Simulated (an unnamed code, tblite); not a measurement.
Forces on trans-MnH(PMe3)(CO)4 (C7H10MnO4P) at its PBE-D4/def2-SVP geometry. Charge 0, multiplicity 1.

The xTB rows come from tblite. The restricted singlet is unstable towards broken spin symmetry in Hartree–Fock (as tested in another run); at PBE-D4/def2-TZVP this wasn't settled.

GFN1-xTB (tblite), largest force 2.33 eV/Å:

```xyz
23
positions Å, forces eV/Å
Mn   -0.675   -0.648    1.306   -0.950   -0.909    1.825
H    -1.292   -1.241    2.615    0.199    0.191   -0.434
P     0.258    0.249   -0.555    0.140    0.131   -0.226
C     0.131    2.086   -0.671   -0.011    0.340   -0.011
C     2.073   -0.036   -0.720    0.336   -0.040   -0.019
C    -0.372   -0.290   -2.203   -0.115   -0.097   -0.344
H     0.630    2.475   -1.582   -0.300   -0.115    0.514
H     0.599    2.539    0.225   -0.229   -0.126   -0.505
H    -0.938    2.374   -0.684    0.571   -0.035   -0.039
H     2.586    0.367    0.175   -0.157   -0.205   -0.507
H     2.265   -1.126   -0.765    0.014    0.572   -0.025
H     2.484    0.449   -1.629   -0.130   -0.302    0.510
H    -0.244   -1.384   -2.308   -0.072    0.557   -0.045
H    -1.454   -0.063   -2.277    0.547   -0.120   -0.061
H     0.168    0.225   -3.022   -0.351   -0.330    0.339
C    -1.778   -1.650    0.261   -1.196   -1.086   -1.218
O    -2.472   -2.280   -0.428    1.277    1.161    1.193
C     0.475    0.397    2.250    1.406    1.281    0.971
O     1.226    1.081    2.820   -1.373   -1.247   -1.099
C     0.352   -2.105    1.628    1.592   -1.701   -0.067
O     0.957   -3.058    1.909   -1.227    1.708   -0.346
C    -2.041    0.484    1.673   -1.572    1.722   -0.008
O    -2.938    1.157    1.982    1.601   -1.350   -0.399
```

GFN2-xTB (tblite), largest force 1.91 eV/Å:

```
Mn -0.620 -0.594 1.213
H 0.080 0.076 -0.173
P 0.202 0.189 -0.286
C 0.002 0.170 -0.019
C 0.167 -0.012 -0.023
C -0.053 -0.044 -0.170
H -0.229 -0.288 0.427
H -0.186 -0.241 -0.407
H 0.471 -0.176 -0.015
H -0.266 -0.154 -0.404
H -0.134 0.485 0.000
H -0.298 -0.213 0.429
H 0.000 0.498 0.092
H 0.497 -0.047 0.080
H -0.217 -0.210 0.452
C -0.696 -0.631 -0.785
O 1.126 1.023 1.082
C 0.861 0.785 0.523
O -1.217 -1.107 -0.961
C 1.087 -1.078 -0.129
O -0.991 1.496 -0.396
C -0.993 1.171 -0.090
O 1.407 -1.099 -0.441
```

PBE-D4/def2-TZVP (unnamed code), largest force 0.59 eV/Å:

```
Mn -0.037 -0.034 0.025
H -0.018 -0.018 0.040
P 0.161 0.149 -0.213
C -0.021 0.096 0.004
C 0.093 -0.028 0.001
C -0.051 -0.044 -0.084
H -0.131 -0.111 0.239
H -0.123 -0.114 -0.246
H 0.288 -0.072 -0.003
H -0.130 -0.106 -0.246
H -0.047 0.293 0.006
H -0.117 -0.127 0.239
H -0.026 0.292 0.022
H 0.289 -0.052 0.014
H -0.139 -0.132 0.222
C -0.368 -0.334 -0.320
O 0.301 0.273 0.297
C 0.370 0.336 0.316
O -0.327 -0.298 -0.256
C 0.359 -0.452 0.062
O -0.276 0.396 -0.091
C -0.421 0.392 0.076
O 0.372 -0.305 -0.103
```

Wall times with 23 atoms in the input: PBE-D4/def2-TZVP single point in the unnamed code, 10 s on 6 threads on Intel Xeon at 2.7 GHz. The hosts were shared, so the times are rough. The unnamed code was a development build.
